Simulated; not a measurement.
`CC(C)NB(F)Cl`, relaxed with RKS PBE0-D4/def2-TZVP from a GFN2-xTB geometry. The force threshold is 0.005 eV/Å; the program also tests the step.

Charge 0, multiplicity 1.

Start:

```xyz
15

C     1.352    0.569   -0.556
C     0.110    0.620    0.332
C    -1.134    0.976   -0.480
N    -0.076   -0.650    1.039
B    -0.292   -1.927    0.554
F    -0.431   -2.917    1.444
Cl   -0.399   -2.358   -1.121
H     1.219   -0.167   -1.343
H     2.226    0.299    0.031
H     1.522    1.542   -1.010
H     0.259    1.386    1.101
H    -1.014    1.957   -0.930
H    -1.289    0.244   -1.267
H    -2.013    0.990    0.161
H    -0.041   -0.564    2.043
```

```json
{"step": "1", "energy (eV)": "-20642.1674", "largest force (eV/Å)": "0.870", "largest move (Å)": "0.000"}
{"step": "2", "energy (eV)": "-20642.1933", "largest force (eV/Å)": "0.571", "largest move (Å)": "0.079"}
{"step": "3", "energy (eV)": "-20642.1997", "largest force (eV/Å)": "0.283", "largest move (Å)": "0.015"}
{"step": "4", "energy (eV)": "-20642.2003", "largest force (eV/Å)": "0.128", "largest move (Å)": "0.018"}
{"step": "5", "energy (eV)": "-20642.2010", "largest force (eV/Å)": "0.030", "largest move (Å)": "0.009"}
{"step": "6", "energy (eV)": "-20642.2011", "largest force (eV/Å)": "0.012", "largest move (Å)": "0.002"}
{"step": "7", "energy (eV)": "-20642.2011", "largest force (eV/Å)": "0.006", "largest move (Å)": "0.002"}
{"step": "8", "energy (eV)": "-20642.2011", "largest force (eV/Å)": "0.001", "largest move (Å)": "0.000"}
```

End:

```xyz
15

C     1.357    0.583   -0.554
C     0.106    0.599    0.311
C    -1.134    0.986   -0.481
N    -0.077   -0.661    1.033
B    -0.299   -1.955    0.583
F    -0.432   -2.937    1.476
Cl   -0.423   -2.413   -1.121
H     1.266   -0.147   -1.360
H     2.236    0.329    0.041
H     1.517    1.566   -1.003
H     0.251    1.358    1.087
H    -1.002    1.973   -0.929
H    -1.323    0.272   -1.284
H    -2.013    1.016    0.166
H    -0.033   -0.571    2.036
```

It took 21 s on 2 threads of an AMD EPYC 7R13 on a shared host and a share of an NVIDIA H100 80 GB, with 0.95 GiB of host memory at the peak.
